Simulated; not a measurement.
`CO[SiH](Cl)SC` + `CN[Si](O)(F)Cl` → `CN[Si](F)(Cl)OC` + `CO[SiH](S)Cl`  (substitution at a C–S bond)

Calculated with an electronic-structure code (gas phase, PBE0-D4/def2-TZVP geometries, no zero-point term in ΔE). CBS: MP2 limit from def2 TZ/QZ plus the TZ coupled-cluster correction, frozen cores. Functionals use def2-TZVPP. B3LYP here is the variant with VWN-RPA as its local correlation; programs differ in this. One conformer a species, not always the lowest.

(1) Is it downhill or uphill in electronic energy at CCSD(T)/CBS, and by how much? (Best estimate.)

(2) What do these levels give: B3LYP-D4, ωB97M-V, PBE0, HF/def2-QZVPP, MP2/def2-QZVPP, HF/CBS(def2)? (An estimate is asked.)

Largest T1 diagnostic among the species: 0.011.

## Answers

(1) Computed: Uphill: ΔE = +10.9 kcal/mol.

(2) The calculation gave: B3LYP-D4 9.4, ωB97M-V 10.1, PBE0 10.6, HF/def2-QZVPP 7.7, MP2/def2-QZVPP 12.1, HF/CBS(def2) 7.7 kcal/mol.

In def2-TZVPP, CCSD(T) changes the Hartree–Fock value by +2.0 kcal/mol (the triples alone add +0.4 kcal/mol) and MP2 changes it by +3.7 kcal/mol.

Wall time of a run on species here: PBE0-D4/def2-TZVP vibrational analysis, 2.1 min. It ran on one NVIDIA H100 GPU, with 2 threads of AMD EPYC 7R13. Shared host and GPU; development build.
